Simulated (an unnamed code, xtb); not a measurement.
Gas-phase reaction R1 + R2 → P1, each structure at its B3LYP-D3(BJ)/def2-TZVP stationary point, reached from a drawn start (curvature not checked).
R1, H2O (SMILES O) (charge 0, multiplicity 1):
```xyz
3

O      0.000     0.000     0.390
H      0.000     0.765    -0.195
H      0.000    -0.765    -0.195
```
R2, H3NO3S (SMILES [NH3+]S(=O)(=O)[O-]) (charge 0, multiplicity 1):
```xyz
8

S      0.00024     0.00002    -1.08279
O      1.40373     0.23113    -1.25572
O     -0.90158     1.09990    -1.25621
O     -0.50130    -1.33096    -1.25613
N     -0.00022     0.00001     0.96907
H      0.33744     0.90065     1.29402
H      0.61083    -0.74281     1.29406
H     -0.94915    -0.15784     1.29370
```
P1, H5NO4S (SMILES O.[NH3+]S(=O)(=O)[O-]) (charge 0, multiplicity 1, Z-matrix in Å and degrees):
```
N
H 1 1.0154
H 1 1.0160 2 110.27
H 1 1.0353 2 112.00 3 -123.86
O 4 1.8352 1 150.48 2 -146.46
H 5 0.9627 4 123.50 1 115.21
H 5 0.9740 6 106.13 4 102.31
S 1 1.9564 2 108.76 3 119.66
O 8 1.4319 1 99.48 2 -72.68
O 8 1.4342 9 118.91 1 -104.96
O 8 1.4447 9 117.44 10 -150.92
```

P less R. No zero-point or thermal terms. One arrangement of each flexible species, with no search for the lowest. No counterpoise correction.

The values were computed with the unnamed code with Gaussian orbitals; xtb for the GFN methods. All values are computed, each at the level named.

Q: What reaction energy does GFN1-xTB give?

A: -50 kJ/mol

Q: What is the computed reaction energy (HF/aug-cc-pV(T+d)Z)?

A: -39 kJ/mol

Q: Predict the reaction energy from GFN2-xTB.

A: -62 kJ/mol
